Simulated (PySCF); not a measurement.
A mixed set of molecules.

All values: CAM-B3LYP/def2-SVPD (PySCF) at GFN2-xTB geometries, gas phase, one conformer each. Core orbitals are frozen in the response; Δα² is half the sum of the squared differences of the principal polarisabilities.

(1) Rank by polarisability anisotropy Δα, lowest first.
A. `C/C(F)=C1\C=C(F)C1`
B. `F[C@]12C=C[C@](F)(C1)C2`
C. `[CH2:1]=[CH:2]/[CH:3]=[CH:4]\[CH:5]=[C:6]([F:7])[F:8]` with C1–C2–C3–C4 180°, C3–C4–C5–C6 180°
D. `FC1=C[C@@H]2C[C@]2(F)C1`
E. `[CH2:1]=[CH:2][C@@H:3]1[CH:4]=[C:5]([F:6])[C@H:7]1[F:8]` with C1–C2–C3–C4 -134°
F. `[CH2:1]=[CH:2]/[C:3]([F:4])=[CH:5]/[CH:6]=[CH:7]/[F:8]` with C1–C2–C3–F4 0°, C3–C5–C6–C7 180°

(2) Rank by dipole moment, lowest first.
A. `[CH2:1]=[CH:2]/[C:3]([F:4])=[CH:5]/[CH:6]=[CH:7]/[F:8]` with C1–C2–C3–F4 0°, C3–C5–C6–C7 180°
B. `C/C(F)=C1/C=C(F)C1`
C. `FC1=C[C@@H]2C[C@]2(F)C1`
D. `FC1(C=C[C@H]2[C@@H]1C2)F`
E. `[F:1][CH2:2][C:3]#[C:4]/[CH:5]=[CH:6]\[CH2:7][F:8]` with C5–C6–C7–F8 -151°
F. `[CH2:1]=[CH:2]/[C:3]([F:4])=[CH:5]/[CH:6]=[CH:7]\[F:8]` with C1–C2–C3–F4 0°, C3–C5–C6–C7 180°

Results:

(1) B (1.20 Å³), D (2.38 Å³), E (4.87 Å³), A (7.10 Å³), C (14.57 Å³), F (16.14 Å³).

(2) F (0.37 D), C (1.31 D), B (1.89 D), A (2.51 D), E (2.80 D), D (3.18 D).

All values together:

```json
{"SMILES": "C/C(F)=C1/C=C(F)C1", "formula": "C6H6F2", "μ (D)": "1.89", "HOMO (eV)": "-7.72", "LUMO (eV)": "0.74", "α (Å³)": "10.79", "Δα (Å³)": "6.92", "electrons": "60", "α per electron (Å³)": "0.180"}
{"SMILES": "C=C/C(F)=C/C=C/F", "formula": "C6H6F2", "μ (D)": "2.51", "HOMO (eV)": "-7.56", "LUMO (eV)": "-0.60", "α (Å³)": "13.51", "Δα (Å³)": "16.14", "electrons": "60", "α per electron (Å³)": "0.225"}
{"SMILES": "CC1=CC=CC1(F)F", "formula": "C6H6F2", "μ (D)": "2.52", "HOMO (eV)": "-8.06", "LUMO (eV)": "-0.63", "α (Å³)": "10.03", "Δα (Å³)": "4.01", "electrons": "60", "α per electron (Å³)": "0.167"}
{"SMILES": "C/C(F)=C1\\C=C(F)C1", "formula": "C6H6F2", "μ (D)": "1.45", "HOMO (eV)": "-7.69", "LUMO (eV)": "0.76", "α (Å³)": "10.80", "Δα (Å³)": "7.10", "electrons": "60", "α per electron (Å³)": "0.180"}
{"SMILES": "F/C=C1C=C\\1CCF", "formula": "C6H6F2", "μ (D)": "4.11", "HOMO (eV)": "-7.26", "LUMO (eV)": "0.60", "α (Å³)": "10.66", "Δα (Å³)": "5.89", "electrons": "60", "α per electron (Å³)": "0.178"}
{"SMILES": "FC1=C[C@@H]2C[C@]2(F)C1", "formula": "C6H6F2", "μ (D)": "1.31", "HOMO (eV)": "-8.36", "LUMO (eV)": "1.10", "α (Å³)": "9.48", "Δα (Å³)": "2.38", "electrons": "60", "α per electron (Å³)": "0.158"}
{"SMILES": "C=C/C=C\\C=C(F)F", "formula": "C6H6F2", "μ (D)": "1.55", "HOMO (eV)": "-7.56", "LUMO (eV)": "-0.41", "α (Å³)": "13.11", "Δα (Å³)": "14.57", "electrons": "60", "α per electron (Å³)": "0.219"}
{"SMILES": "FCC#C/C=C\\CF", "formula": "C6H6F2", "μ (D)": "2.80", "HOMO (eV)": "-8.49", "LUMO (eV)": "-0.12", "α (Å³)": "11.39", "Δα (Å³)": "8.24", "electrons": "60", "α per electron (Å³)": "0.190"}
{"SMILES": "F[C@]12C=C[C@](F)(C1)C2", "formula": "C6H6F2", "μ (D)": "0.79", "HOMO (eV)": "-8.80", "LUMO (eV)": "0.67", "α (Å³)": "9.32", "Δα (Å³)": "1.20", "electrons": "60", "α per electron (Å³)": "0.155"}
{"SMILES": "FC1(F)C=C[C@@H]2C[C@@H]21", "formula": "C6H6F2", "μ (D)": "3.18", "HOMO (eV)": "-8.98", "LUMO (eV)": "0.56", "α (Å³)": "9.44", "Δα (Å³)": "2.25", "electrons": "60", "α per electron (Å³)": "0.157"}
{"SMILES": "C=C[C@@H]1C=C(F)[C@H]1F", "formula": "C6H6F2", "μ (D)": "2.48", "HOMO (eV)": "-9.12", "LUMO (eV)": "0.56", "α (Å³)": "10.35", "Δα (Å³)": "4.87", "electrons": "60", "α per electron (Å³)": "0.172"}
{"SMILES": "C=C/C(F)=C/C=C\\F", "formula": "C6H6F2", "μ (D)": "0.37", "HOMO (eV)": "-7.58", "LUMO (eV)": "-0.66", "α (Å³)": "13.49", "Δα (Å³)": "15.94", "electrons": "60", "α per electron (Å³)": "0.225"}
```

Conformers: `[CH2:1]=[CH:2]/[C:3]([F:4])=[CH:5]/[CH:6]=[CH:7]/[F:8]` with C1–C2–C3–F4 0°, C3–C5–C6–C7 180°; `[F:1]/[CH:2]=[C:3]1[CH:4]=[C:5]\1[CH2:6][CH2:7][F:8]` with C4–C5–C6–C7 0°, C5–C6–C7–F8 -68°; `[CH2:1]=[CH:2]/[CH:3]=[CH:4]\[CH:5]=[C:6]([F:7])[F:8]` with C1–C2–C3–C4 180°, C3–C4–C5–C6 180°; `[F:1][CH2:2][C:3]#[C:4]/[CH:5]=[CH:6]\[CH2:7][F:8]` with C5–C6–C7–F8 -151°; `[CH2:1]=[CH:2][C@@H:3]1[CH:4]=[C:5]([F:6])[C@H:7]1[F:8]` with C1–C2–C3–C4 -134°; `[CH2:1]=[CH:2]/[C:3]([F:4])=[CH:5]/[CH:6]=[CH:7]\[F:8]` with C1–C2–C3–F4 0°, C3–C5–C6–C7 180°.

Run times: 12 timed runs behind this (TDDFT CAM-B3LYP/def2-SVPD; inputs of 14 atoms) took 41 to 86 s of wall time each (median 55 s), on one thread of various Arm Neoverse processors. The hosts were shared with other jobs.
